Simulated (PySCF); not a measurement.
# Simulated absorption spectrum

Species: C4H10OSSi.
SMILES: `CC(=O)CSC[SiH3]`

Theory: TDDFT B3LYP/def2-SVPD, vertical, gas phase, core orbitals frozen in the response (PySCF 2.14.0, density-fitted response routines). One conformer (not necessarily the lowest) at the GFN2-xTB geometry, without solvent, vibrations or thermal averaging. Torsions of this conformer, `[CH3:1][C:2](=[O:3])[CH2:4][S:5][CH2:6][SiH3:7]`: C1–C2–C4–S5 86°, C2–C4–S5–C6 73°, C4–S5–C6–Si7 -169°.

Computed states:

```csv
state,E (eV),f
S1,4.06,0.016
S2,4.81,0.0054
S3,5.48,0.0093
S4,5.74,0.0032
S5,5.98,0.0051
S6,6.40,0.0024
S7,6.49,0.019
S8,6.67,0.014
```

Broadening: Gaussians 0.25 eV wide at half height, area fixed by f = 4.319×10⁻⁹ ∫ε dν̃. The width is an assumption, not a result. The curve ends short of the highest state used, and states not computed would add to its high-energy end.

(1) What does the envelope look like, and where are its maxima?

(2) Coming from long wavelengths, where does ε first pass 100 L mol⁻¹ cm⁻¹?

(3) On this curve, what absorbance would a 10⁻⁴ mol/L sample give at 254 nm over a 1 cm path?

Answers

(1) 
```json
{"λ (nm)": "204.1", "ε (L mol⁻¹ cm⁻¹)": "378"}
{"λ (nm)": "207.2", "ε (L mol⁻¹ cm⁻¹)": "575"}
{"λ (nm)": "210.3", "ε (L mol⁻¹ cm⁻¹)": "515"}
{"λ (nm)": "213.4", "ε (L mol⁻¹ cm⁻¹)": "433"}
{"λ (nm)": "216.5", "ε (L mol⁻¹ cm⁻¹)": "442"}
{"λ (nm)": "219.6", "ε (L mol⁻¹ cm⁻¹)": "535"}
{"λ (nm)": "222.6", "ε (L mol⁻¹ cm⁻¹)": "795"}
{"λ (nm)": "225.7", "ε (L mol⁻¹ cm⁻¹)": "1017"}
{"λ (nm)": "228.8", "ε (L mol⁻¹ cm⁻¹)": "857"}
{"λ (nm)": "231.9", "ε (L mol⁻¹ cm⁻¹)": "460"}
{"λ (nm)": "235.0", "ε (L mol⁻¹ cm⁻¹)": "161"}
{"λ (nm)": "238.1", "ε (L mol⁻¹ cm⁻¹)": "38"}
{"λ (nm)": "241.1", "ε (L mol⁻¹ cm⁻¹)": "10"}
{"λ (nm)": "244.2", "ε (L mol⁻¹ cm⁻¹)": "23"}
{"λ (nm)": "247.3", "ε (L mol⁻¹ cm⁻¹)": "86"}
{"λ (nm)": "250.4", "ε (L mol⁻¹ cm⁻¹)": "227"}
{"λ (nm)": "253.5", "ε (L mol⁻¹ cm⁻¹)": "421"}
{"λ (nm)": "256.6", "ε (L mol⁻¹ cm⁻¹)": "564"}
{"λ (nm)": "259.7", "ε (L mol⁻¹ cm⁻¹)": "556"}
{"λ (nm)": "262.7", "ε (L mol⁻¹ cm⁻¹)": "418"}
{"λ (nm)": "265.8", "ε (L mol⁻¹ cm⁻¹)": "240"}
{"λ (nm)": "268.9", "ε (L mol⁻¹ cm⁻¹)": "108"}
{"λ (nm)": "272.0", "ε (L mol⁻¹ cm⁻¹)": "38"}
{"λ (nm)": "275.1", "ε (L mol⁻¹ cm⁻¹)": "11"}
{"λ (nm)": "278.2", "ε (L mol⁻¹ cm⁻¹)": "4"}
{"λ (nm)": "281.2", "ε (L mol⁻¹ cm⁻¹)": "7"}
{"λ (nm)": "284.3", "ε (L mol⁻¹ cm⁻¹)": "28"}
{"λ (nm)": "287.4", "ε (L mol⁻¹ cm⁻¹)": "90"}
{"λ (nm)": "290.5", "ε (L mol⁻¹ cm⁻¹)": "235"}
{"λ (nm)": "293.6", "ε (L mol⁻¹ cm⁻¹)": "501"}
{"λ (nm)": "296.7", "ε (L mol⁻¹ cm⁻¹)": "881"}
{"λ (nm)": "299.8", "ε (L mol⁻¹ cm⁻¹)": "1296"}
{"λ (nm)": "302.8", "ε (L mol⁻¹ cm⁻¹)": "1603"}
{"λ (nm)": "305.9", "ε (L mol⁻¹ cm⁻¹)": "1709"}
{"λ (nm)": "309.0", "ε (L mol⁻¹ cm⁻¹)": "1569"}
{"λ (nm)": "312.1", "ε (L mol⁻¹ cm⁻¹)": "1251"}
{"λ (nm)": "315.2", "ε (L mol⁻¹ cm⁻¹)": "874"}
{"λ (nm)": "318.3", "ε (L mol⁻¹ cm⁻¹)": "539"}
{"λ (nm)": "321.4", "ε (L mol⁻¹ cm⁻¹)": "296"}
{"λ (nm)": "324.4", "ε (L mol⁻¹ cm⁻¹)": "149"}
{"λ (nm)": "327.5", "ε (L mol⁻¹ cm⁻¹)": "66"}
{"λ (nm)": "330.6", "ε (L mol⁻¹ cm⁻¹)": "27"}
{"λ (nm)": "333.7", "ε (L mol⁻¹ cm⁻¹)": "10"}
{"λ (nm)": "336.8", "ε (L mol⁻¹ cm⁻¹)": "3"}
```

Maxima: 306 nm (4.06 eV), ε about 1700, made up of S1 (100%); 258 nm (4.81 eV), ε about 580, made up of S2 (100%); 226 nm (5.48 eV), ε about 1000, made up of S3 (98%); 208 nm (5.97 eV), ε about 580, made up of S5 (94%) (ε in L mol⁻¹ cm⁻¹; maxima over ε = 5, shares over 10%).

(2) At about 326 nm (3.80 eV), 0.25 eV below S1.

(3) 254 nm is 4.881 eV, where ε is about 450 L mol⁻¹ cm⁻¹, so A = ε c l ≈ 0.045 (Beer–Lambert, with the gas-phase spectrum and the assumed width).

The TDDFT B3LYP/def2-SVPD run behind this (17 atoms in its input) took 99 s of wall time on one thread of Arm Neoverse N1, with a peak memory of 0.89 GiB. The host was shared, so the time is rough.
